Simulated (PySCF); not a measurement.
Radial density of Pu(72+) (plutonium, charge +72)

M06-2X, [Ar] 3d4, high-spin 5D determinant. Calculation: PySCF 2.14, in an uncontracted even-tempered set (16 s from 24 bohr⁻², ratio 2.5; 10 p from 31 bohr⁻², ratio 2.5; 7 d from 31 bohr⁻², ratio 2.5; 4 f from 110 bohr⁻², ratio 2.7; 3 g from 170 bohr⁻², ratio 2.7); the non-relativistic Hamiltonian (point nucleus).

```tsv
r (bohr)	4πr²ρ (e/bohr)	4πr²(ρα − ρβ)
0.000271	0.5244	0.0000
0.000456	1.433	-0.0001
0.000767	3.824	-0.0002
0.00129	9.807	-0.0005
0.00217	23.52	-0.0011
0.00365	50.43	-0.0023
0.00614	89.82	-0.0037
0.0103	119.7	0.0020
0.0174	114.5	0.1000
0.0292	126.0	1.1786
0.0491	158.8	8.3886
0.0826	97.25	28.4275
0.139	99.56	28.4361
0.234	20.42	3.8218
0.393	0.1928	0.0321
```

A non-relativistic calculation at this Z misses sizeable relativistic shifts. Spin-orbit coupling is strong in this species (close to jj coupling), so the high-spin LS determinant is a model state, not a physical level.

Where is the radial spin density 4πr²(ρα − ρβ) most negative, and why is it negative at all?

Around r = 0.00614 bohr, down to -0.0037 e/bohr: exchange with the open shell polarises the paired shells in an unrestricted calculation.
